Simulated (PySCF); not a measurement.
## 17O chemical shifts

- shieldings: GIAO PBE0/pcSseg-1
- geometry from GFN2-xTB
- code: PySCF
- non-relativistic Hamiltonian, gas phase, single conformer, one averaged value for each set of equivalent atoms

Shieldings were converted by a linear fit to measured shifts: 17O (scatter 10.7 ppm rms, 12.2 ppm with the 3 outliers that the fit left out vs liquid water, solution or neat liquid). Occasional misses reach two or three times the rms, and more in compound classes unlike the fitted ones.

Question: Give the 17O shifts of `O=C(O)c1ccc(Cl)cc1`, `C=CC1=C(C)C=C(F)S1(=O)=O`, `C=CO[Si@@H](C)OC`.

Answer: 
```csv
compound,environment,δ (ppm)
[O:1]=[C:2]([OH:3])[c:4]1[cH:5][cH:6][c:7]([Cl:8])[cH:9][cH:10]1,O1: carbonyl oxygen,339.1
[O:1]=[C:2]([OH:3])[c:4]1[cH:5][cH:6][c:7]([Cl:8])[cH:9][cH:10]1,O3: acid hydroxyl oxygen,142.0
C=CC1=C(C)C=C(F)S1(=O)=O,S=O oxygen (×2),146.4
[CH2:1]=[CH:2][O:3][Si@@H:4]([CH3:5])[O:6][CH3:7],"O3: oxygen bonded to C, Si",81.1
[CH2:1]=[CH:2][O:3][Si@@H:4]([CH3:5])[O:6][CH3:7],"O6: oxygen bonded to C, Si",-22.0
```

Question: Match the shifts 306.9, 144.2, 45.4, -1.6 ppm to `CS(=O)(=O)c1ccc(F)cc1`, `C[C@H](S)CCOCF`, `CC1([SiH](O)O)CC1`, `O=C=CC[C@@H](F)C(F)F`.

Answer: 306.9: O=C=CC[C@@H](F)C(F)F (carbonyl oxygen); 144.2: CS(=O)(=O)c1ccc(F)cc1 (S=O oxygen); 45.4: C[C@H](S)CCOCF (ether oxygen); -1.6: CC1([SiH](O)O)CC1 (oxygen bonded to Si, H).

In solution the two oxygens of a carboxylic acid give one averaged line by proton exchange, and hydrogen bonding shields acid and N–H amide carbonyl oxygens by tens of ppm; neither is in these numbers.

Time and hardware: 7 timed runs behind this (PBE0/pcSseg-1 NMR shielding; inputs of 14 to 19 atoms) took 25 to 54 s of wall time each (median 37 s), on one thread of Arm Neoverse N1 or Arm Neoverse V2 (where recorded). Some hosts were shared with other jobs, which can slow a run.
